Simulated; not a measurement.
Reaction (hydrogenolysis of a C–Al bond): `C=[C]([AlH2])[SiH2]O` + H₂ → `C=C[SiH2]O` + `[AlH3]`

Isolated molecules relaxed with PBE0-D4/def2-TZVP; ΔE leaves out vibrations. CBS: MP2 limit from def2 TZ/QZ plus the TZ coupled-cluster correction, frozen cores. This one scheme is used for every species. DFT in def2-TZVPP. Each species was taken in one conformer, which may not be the lowest.

`C=[C]([AlH2])[SiH2]O`:

Z-matrix (Å, degrees):
```
Si
O 1 1.654
C 1 1.847 2 106.0
H 1 1.493 2 111.5 3 -120.4
H 1 1.493 2 109.3 3 120.3
H 2 0.957 1 117.8 3 -160.8
Al 3 1.947 1 123.3 2 52.1
C 3 1.342 1 119.6 2 -126.6
H 7 1.586 3 122.0 1 11.2
H 7 1.589 3 116.6 1 -170.7
H 8 1.092 3 122.9 1 -0.4
H 8 1.091 3 122.6 1 179.4
```

H₂:

Z-matrix (Å, degrees):
```
H
H 1 0.746
```

`C=C[SiH2]O`:

Cartesian coordinates in Å:
```
C -0.842 -1.023 -0.967
C -0.908 0.150 -0.343
Si 0.415 0.751 0.814
O 1.716 -0.261 0.817
H -0.004 -1.698 -0.817
H -1.618 -1.365 -1.646
H -1.775 0.785 -0.527
H 0.809 2.132 0.412
H -0.076 0.780 2.214
H 2.282 -0.251 0.044
```

`[AlH3]`:

Cartesian coordinates in Å:
```
Al 0.000 0.000 0.000
H 0.258 -1.446 0.597
H -1.481 0.550 -0.134
H 1.223 0.897 -0.463
```

Problem. Is it downhill or uphill in electronic energy at CCSD(T)/CBS, and by how much? (Estimate.)

Solution. The program gave: Nearly level: ΔE = +1.6 kJ/mol.

Problem. What do these levels give: CAM-B3LYP-D4, B2PLYP, CAM-B3LYP, LC-ωPBE, CCSD(T)/def2-SVP, HF/def2-QZVPP? (Estimate.)

Solution. The program gave: CAM-B3LYP-D4 -6.1, B2PLYP -4.6, CAM-B3LYP -12.6, LC-ωPBE -8.7, CCSD(T)/def2-SVP -8.9, HF/def2-QZVPP -26.0 kJ/mol.

Problem. What do rigid-rotor, harmonic-oscillator terms from PBE0-D4/def2-TZVP frequencies (298.15 K, 1 bar) make of the CCSD(T)/CBS value? (An estimate is asked.)

Solution. The calculation gave: ΔZPE = +13.3 kJ/mol, ΔH = +10.2 kJ/mol, ΔS = 17 J/(mol·K), ΔG = +5.0 kJ/mol.

Largest T1 diagnostic among the species: 0.012.

From PBE to PBE0 (25 % exact exchange), in def2-TZVPP and without D4, ΔE moves by −3.3 kJ/mol. The D4 term adds +10.8 kJ/mol with B3LYP and +6.0 kJ/mol with PBE0; it sums over pairs of atoms, weighted by their polarisabilities, and B3LYP, whose exchange is more repulsive, gets the larger term. Leaving LDA and LC-ωPBE aside and taking each functional with its dispersion term where it has one, the values, not all of them listed here, spread over 16.8 kJ/mol, from B97M-V to revPBE-D4. LDA lies +3.7 kJ/mol from PBE without D4.

B3LYP here is the variant with VWN-RPA as its local correlation; programs differ in this.

Wall times of runs on species here (2 to 12 atoms): revPBE-D4/def2-TZVPP single point (4 runs), 0.1 to 4.1 s each on 2 to 4 threads; PBE0-D4/def2-TZVPP single point (4 runs), 0.05 to 5.5 s each on 2 to 4 threads; CCSD(T)/def2-QZVPP single point (2 runs), 0.15 to 4.9 s each on 2 threads; LC-wPBE/def2-TZVPP single point, 3 s on 4 threads; MP2/def2-QZVPP single point (2 runs), 25 to 40 s each on 2 to 4 threads; PBE0-D4/def2-TZVP vibrational analysis (4 runs), 0.15 s to 4 min each on 2 to 4 threads. The processor wasn't recorded. The program was a development build.
